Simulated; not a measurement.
Reactions of `[SiH3][SiH]1[O][AlH]1`.

Isolated molecules relaxed with PBE0-D4/def2-TZVP; ΔE leaves out vibrations. CCSD(T)/CBS adds triple-zeta CCSD(T) − MP2 to the extrapolated MP2 energy (def2 sets, frozen cores). DFT in def2-TZVPP. def2 core potentials past Kr. For Cd, Ge, Mg, Sc outer-core shells are correlated without core-valence functions, which leaves a few kJ/mol of doubt a bond. Scalar relativity is left out up to krypton. One conformer a species, not always the lowest.

```
                                                                                                   reaction  CCSD(T)/CBS(def2) (kJ/mol)
                        `[SiH3][SiH]1[O][AlH]1` + `[OH][Cd][Cl]` → `[SiH3][O][Cd][Cl]` + `[O]1[AlH][SiH2]1`                        -100
                 `[SiH3][SiH]1[O][AlH]1` + `O[CH2][AlH][Cl]` → `[SiH3]O[CH2][AlH][Cl]` + `[O]1[AlH][SiH2]1`                         -92
                           `[SiH3][SiH]1[O][AlH]1` + `C=C(O)BCl` → `C=C(O)B([SiH3])Cl` + `[O]1[AlH][SiH2]1`                           ?
`[SiH3][SiH]1[O][AlH]1` + `[NH2][Sc]([OH])[O][SiH3]` → `[NH2][Sc]([O][SiH3])[O][SiH3]` + `[O]1[AlH][SiH2]1`                        -108
          `[SiH3][SiH]1[O][AlH]1` + `C[O][GeH]([OH])[Cl]` → `C[O][GeH]([Cl])[O][SiH3]` + `[O]1[AlH][SiH2]1`                         -97
                      `[SiH3][SiH]1[O][AlH]1` + `[NH2][Mg][OH]` → `[NH2][Mg][O][SiH3]` + `[O]1[AlH][SiH2]1`                           ?
```

(1) Fill in the missing values. (Estimate.)

Largest T1 diagnostic: 0.016, for `[SiH3][SiH]1[O][AlH]1`.

## Answers

(1) The program gave: `[SiH3][SiH]1[O][AlH]1` + `C=C(O)BCl` → `C=C(O)B([SiH3])Cl` + `[O]1[AlH][SiH2]1`: +24.5 kJ/mol; `[SiH3][SiH]1[O][AlH]1` + `[NH2][Mg][OH]` → `[NH2][Mg][O][SiH3]` + `[O]1[AlH][SiH2]1`: -119.7 kJ/mol.

Wall-clock times of runs on species here (4 to 14 atoms): PBE0-D4/def2-TZVPP single point (14 runs), 0.6 to 6.5 s each on 2 to 4 threads, plus one NVIDIA H100 GPU for 3 of the runs; PBE0-D4/def2-TZVP vibrational analysis (11 runs), 16 s to 3.1 min each on 2 to 4 threads, plus one NVIDIA H100 GPU for 2 of the runs. They ran on various AMD EPYC, Arm Neoverse and Intel Xeon processors (where recorded). Some hosts and some GPUs were shared with other jobs. The program was a development build.
